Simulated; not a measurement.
Computed with an electronic-structure code on PBE0-D4/def2-TZVP structures; ΔE is electronic, products minus reactants. CBS: MP2 limit from def2 TZ/QZ plus the TZ coupled-cluster correction, frozen cores. This one scheme is used for every species. DFT in def2-TZVPP. Each species was taken in one conformer, which may not be the lowest.

`CCC[BH][AlH2]` + CH₃NH₂ → `CCCNC` + `[BH2][AlH2]`  (substitution at a C–B bond)

`CCC[BH][AlH2]`:

Z-matrix (Å, degrees):
```
C
C 1 1.519
H 1 1.094 2 110.9
H 1 1.096 2 111.4 3 -119.0
H 1 1.092 2 111.9 3 120.5
C 2 1.524 1 112.2 3 61.0
H 2 1.098 1 109.6 3 -177.5
H 2 1.095 1 109.2 3 -62.0
B 6 1.557 2 118.8 1 68.8
H 6 1.108 2 110.3 1 -175.5
H 6 1.099 2 111.0 1 -62.0
Al 9 2.130 6 125.5 2 12.7
H 9 1.206 6 115.4 2 -170.8
H 12 1.597 9 122.1 6 83.1
H 12 1.597 9 121.3 6 -98.2
```

CH₃NH₂:

Cartesian coordinates in Å:
```
C -0.242 0.384 -0.341
N 0.329 -0.799 0.279
H -0.236 1.291 0.281
H -1.278 0.181 -0.624
H 0.301 0.609 -1.262
H -0.167 -1.031 1.129
H 1.293 -0.635 0.539
```

`CCCNC`:

Cartesian coordinates in Å:
```
C 1.515 -0.747 -1.043
C 0.875 0.571 -0.642
C -0.644 0.506 -0.586
N -1.130 -0.468 0.373
C -1.008 -0.049 1.750
H 1.226 -1.541 -0.352
H 2.604 -0.675 -1.051
H 1.192 -1.049 -2.043
H 1.154 1.358 -1.350
H 1.265 0.894 0.330
H -1.036 1.519 -0.379
H -1.019 0.215 -1.573
H -2.093 -0.692 0.169
H -1.438 0.948 1.950
H 0.043 -0.018 2.048
H -1.505 -0.772 2.400
```

`[BH2][AlH2]`:

```xyz
6

B    -0.496    0.803    0.591
Al    0.446   -0.722   -0.532
H    -0.366    1.970    0.343
H    -1.207    0.575    1.532
H    -0.270   -1.368   -1.800
H     1.893   -1.259   -0.134
```

| level | ΔE (kJ/mol) | difference from CCSD(T)/CBS |
| --- | --- | --- |
| revPBE-D4 | 65.1 | 2.1 |
| r2SCAN-D4 | 67.3 | 4.3 |
| ωB97M-V | 63.9 | 0.9 |
| CAM-B3LYP | 59.5 | -3.5 |
| RPA@PBE/def2-TZVPP | 54.2 | -8.8 |
| CCSD/def2-SVP | 48.3 | -14.7 |
| SCS-MP2/def2-TZVPP | 57.6 | -5.4 |
| HF/def2-QZVPP | 51.1 | -11.9 |
| SCS-MP2/def2-QZVPP | 59.8 | -3.2 |
| CCSD/CBS(def2) | 61.8 | -1.2 |
| CCSD(T)/CBS | 63.0 | 0 |

Largest T1 diagnostic among the species: 0.010.

In def2-TZVPP, CCSD(T) changes the Hartree–Fock value by +8.9 kJ/mol (the triples alone add +1.2 kJ/mol) and MP2 changes it by +11.1 kJ/mol. From BLYP to BHLYP (50 % exact exchange), in def2-TZVPP and without D4, ΔE moves by −4.8 kJ/mol. At CCSD(T), def2-SVP lies −14.1 kJ/mol from the extrapolated value and def2-TZVPP −3.4 kJ/mol.

CCSD(T)/CBS has its own doubt, a few kJ/mol and more with outer-core shells, so smaller differences from it don't rank the levels.

Wall times of runs on species here (6 to 16 atoms): revPBE-D4/def2-TZVPP single point (4 runs), 0.6 to 2.2 s each on 2 to 4 threads; PBE0-D4/def2-TZVPP single point (4 runs), 0.65 to 3.6 s each on 2 to 4 threads; r2SCAN-D4/def2-TZVPP single point (4 runs), 1.1 to 6 s each on 2 to 4 threads; PBE0-D4/def2-TZVP relaxation (4 runs), 3.6 to 51 s each on 2 to 4 threads; PBE0-D4/def2-TZVP vibrational analysis (4 runs), 16 s to 3.1 min each on 2 to 4 threads; CCSD(T)/def2-QZVPP single point, 3.7 min on 2 threads. They ran on various Arm Neoverse and Intel Xeon processors (where recorded). Some hosts were shared, so the times are rough. The program was a development build.
